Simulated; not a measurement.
Reactions of `NC[SiH2]P`.

Isolated molecules relaxed with PBE0-D4/def2-TZVP; ΔE leaves out vibrations. CCSD(T)/CBS adds triple-zeta CCSD(T) − MP2 to the extrapolated MP2 energy (def2 sets, frozen cores). This one scheme is used for every species. For Ga outer-core shells are correlated without core-valence functions, which leaves a few kJ/mol of doubt a bond. Scalar relativity is left out up to krypton. Each species was taken in one conformer, which may not be the lowest.

(1) Order these by ΔE at CCSD(T)/CBS, lowest first. (An estimate is asked.)
A. `NC[SiH2]P` + `O[SiH2]S` → `O[SiH2][SiH2]P` + `NCS`
B. `NC[SiH2]P` + `[OH][AlH2]` → `[OH][AlH][SiH2]P` + CH₃NH₂
C. `NC[SiH2]P` + `BN=CF` → `F/C=N/P` + `B[SiH2]CN`
D. `NC[SiH2]P` + `[PH2][GaH2]` → `P[PH][GaH2]` + `NC[SiH3]`
E. `NC[SiH2]P` + `C[O][GaH2]` → `P[SiH2][GaH2]` + `COCN`
F. `NC[SiH2]P` + `OCS` → `OCSP` + `NC[SiH3]`
G. `NC[SiH2]P` + `[CH3][Zn][F]` → `[CH3][Zn][PH2]` + `NC[SiH2]F`
H. `NC[SiH2]P` + `COB(C)N` → `CB(N)P` + `CO[SiH2]CN`

Largest T1 diagnostic: 0.016, for `[CH3][Zn][F]`.

Answers

(1) G (-0.81 eV), B (-0.23 eV), F (+0.05 eV), D (+0.18 eV), H (+0.31 eV), E (+0.83 eV), A (+1.13 eV), C (+1.94 eV).

Wall times of runs on species here: PBE0-D4/def2-TZVP vibrational analysis (19 runs), 15 s to 4.5 min each. They ran on 2 to 4 threads of various AMD EPYC, Arm Neoverse and Intel Xeon processors (where recorded). Some shared hosts; development build.
